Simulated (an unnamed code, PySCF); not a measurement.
Complex: HF (SMILES F) (first 2 atoms) with C3H6O (SMILES CC(C)=O); geometry from B3LYP-D3(BJ)/def2-TZVP.
(charge 0, multiplicity 1):
```xyz
12

F      0.548    -0.266     0.370
H     -0.028    -0.299     1.130
C      1.322     0.035     3.554
C     -0.162    -0.208     3.581
C     -0.826    -0.279     4.929
O     -0.816    -0.340     2.562
H      1.513     1.065     3.870
H      1.829    -0.614     4.271
H      1.724    -0.111     2.555
H     -1.908    -0.296     4.819
H     -0.499    -1.189     5.440
H     -0.520     0.562     5.554
```

Counterpoise-corrected where a basis set is named; no monomer relaxation. Rows marked so take none.

Correlated levels freeze the cores. CBS: X⁻³ extrapolation of the correlation energy, Hartree–Fock from the larger set. Rows in 6-311+G**, 6-31G* carry no dispersion term and start afresh at each structure (6-31G* with six Cartesian d functions).

The values were computed with the unnamed code (Gaussian basis) for Hartree–Fock, density functionals and correlated methods; PySCF for 6-311+G** rows, 6-31G* rows, M06-2X, the dispersion terms. Values without a source in brackets are computed.

| level | interaction energy (kJ/mol) |
|---|---|
| HF/6-31G* | -36.3 |
| BP86/6-31G* (no counterpoise) | -55.1 |
| B3LYP/6-31G* (no counterpoise) | -57.9 |
| B3LYP/6-311+G** (no counterpoise) | -48.6 |
| B3LYP/def2-TZVPPD | -46.7 |
| M06-2X/def2-TZVPPD | … |
| CAM-B3LYP-D3(BJ)/def2-TZVPPD | -55.0 |
| wB97M-V/def2-TZVPPD | … |
| MP2/CBS(aug-cc-pVDZ, aug-cc-pVTZ) + ΔCCSD(T)/aug-cc-pVDZ | -46.4 |

### Question
Fill in the missing entries.

### Answer

- M06-2X/def2-TZVPPD, interaction energy (kJ/mol): -51.3
- wB97M-V/def2-TZVPPD, interaction energy (kJ/mol): -49.8

The unnamed code is a quantum-chemistry and plane-wave program.
